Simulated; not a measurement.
Valence configurations of Fm (all share [Rn]). All-electron calculation, scalar-relativistic Kohn-Sham, PBE, spin-polarised, spherical densities, finite nucleus; open shells are filled with parallel spins first (spin-orbit coupling, left out, can overturn this in heavy ions); Fermi nuclear charge, rms radius 5.89 fm (estimated from 0.836 A^(1/3) + 0.57 fm). Program: a radial shooting solver on a logarithmic mesh with Libxc functionals. Energies are relative to 5f12 7s2; eigenvalues in eV for spin up.

valence               E (eV)  moment (Bohr magnetons)    e(5f)   e(6d)   e(7p)   e(7s)
5f12 7s2               0.000                        2   -5.544       -       -  -4.077
5f13 7s1               1.127                        2   -0.711       -       -  -3.289
5f12 6d0.5 7s1.5       1.588                        3   -5.521  -0.812       -  -4.361
5f11.5 7s2 7p0.5       2.490                        3   -9.361       -  -1.551  -5.319
5f12 7s1 7p1           2.872                        4   -7.307       -  -1.885  -5.540
5f12 6d0.5 7s0.5 7p1   4.618                        4   -7.116  -1.968  -1.893  -5.459
5f11 6d1 7s2           5.382                        4  -10.524  -1.882       -  -5.078
5f11 7s2 7p1           6.416                        4  -13.237       -  -2.151  -6.445
5f10 6d2 7s2          13.586                        6  -15.251  -3.008       -  -5.703

NIST lists [Rn] 5f12 7s2 as the ground configuration; this level of theory agrees among the configurations tried. The energies are those of spherical high-spin densities, not of single terms. No valid solution was reached for [Rn] 5f14.

Time and hardware: 10 timed runs behind this (1 unconverged or failed) lasted 0.29 to 1.9 s of wall time each (median 0.31 s), on one thread (processor not recorded).
